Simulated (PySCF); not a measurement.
What settings do to a single point of [Tl(NCO)2]+

The sound run of [Tl(NCO)2]+ (singlet) uses PySCF 2.14.0, RKS PBE, Tl def2-SVP with ECP60, N def2-SVP, C def2-SVP, O def2-SVP; non-relativistic Hamiltonian with scalar-relativistic core potentials where named; density fitting; no spin-orbit coupling, grid (50, 194), threshold 1e-8 Eh and 55 cycles, at the relaxed geometry:

```xyz
7

Tl    0.0000    0.0000    1.2191
N     2.0165    0.0000    1.5309
C     2.8751    0.0000    0.6192
O     3.7858    0.0000   -0.1076
N    -2.0165    0.0000    1.5309
C    -2.8751    0.0000    0.6192
O    -3.7858    0.0000   -0.1076
```

There Tl1 has a Mulliken charge of 0.91 e and the dipole about the centre of mass is 1.04 D. Each run below changes one thing and starts from free metal ions and neutral atoms unless it says otherwise; with 55 cycles, smearing, a level shift and second-order steps follow where DIIS fails, and their cycles count. Energy shifts count from the sound run.

| change | outcome | cycles | energy shift (eV) | largest force component (eV/Å) | charge on Tl1 (e) | dipole about the centre of mass (D) |
| --- | --- | --- | --- | --- | --- | --- |
| grid (15, 26) | converged | 10 | 4.54 | 1.69 | 0.84 | 1.14 |
| all coordinates × 0.94 | converged | 10 | 1.42 | 7.42 | 0.89 | 1.09 |
| start from a density of up to 30 smeared cycles (not counted) | converged | 8 | 0.0000 | 0.01 | 0.91 | 1.04 |

Q: How does the run with this change end: charge changed by -3, spin kept, limit 100 cycles?

A: outcome refused.

Unsound on purpose, so not properties of the compound: grid (15, 26).

Forces carry noise of the integration grid, about 0.01 to 0.03 eV/Å.

A frequency check found unstable modes (1, the lowest at -18 cm⁻¹), so the relaxed geometry is a saddle point, or these are noise.

Cost: 5 of the runs behind this (PySCF; inputs of 7 atoms) took 3.3 s to 1.7 min of wall time each (median 4.6 s), on 2 threads of Arm Neoverse V1. The hosts were shared, so the times are rough.
